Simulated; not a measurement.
The aim was a calculation of C5H4N (SMILES [c]1ccncc1), doublet (typed; the unrestricted solution is spin-contaminated), geometry from GFN2-xTB with CCSD/STO-3G.

The program was given this input:
Input:
```yaml
crystal:
  periodic: [false, false, false]
  atoms:
    - {symbol: C, position_ang: [0.06233930, 1.39680588, -0.06223702]}
    - {symbol: C, position_ang: [-1.15957605, 0.78699333, -0.04497465]}
    - {symbol: C, position_ang: [-1.16312025, -0.61116302, 0.01781070]}
    - {symbol: N, position_ang: [-0.05878716, -1.31721482, 0.05869071]}
    - {symbol: C, position_ang: [1.10409840, -0.71131042, 0.04111432]}
    - {symbol: C, position_ang: [1.22512175, 0.68165664, -0.02046351]}
    - {symbol: H, position_ang: [-2.09164101, 1.32869080, -0.07704195]}
    - {symbol: H, position_ang: [-2.09361020, -1.16255248, 0.03486539]}
    - {symbol: H, position_ang: [1.98180677, -1.34257147, 0.07675460]}
    - {symbol: H, position_ang: [2.20177569, 1.13904234, -0.03291203]}
basis:
  gaussian:
    orbitals: STO-3G
magnetization: {spin_polarized: true, initial_magnetization: 1}
correlation: {method: ccsd}
scf:
  occupations: {method: fixed}
```

What the program printed (banner, timings and long lists left out):

```
Error: invalid value for `basis.gaussian`: such a run doesn't read scf.occupations; remove what it names
```

Problem. Why isn't this the intended calculation, and what should change?

Solution. A plane-wave key was typed in a Gaussian-basis run. The program stops before any SCF cycle: `Error: invalid value for 'basis.gaussian': such a run doesn't read scf.occupations; remove what it names`. Mend: drop it.
```diff
 correlation: {method: ccsd}
-scf:
-  occupations: {method: fixed}
```
The mended run converges to -243.36173 Eh.
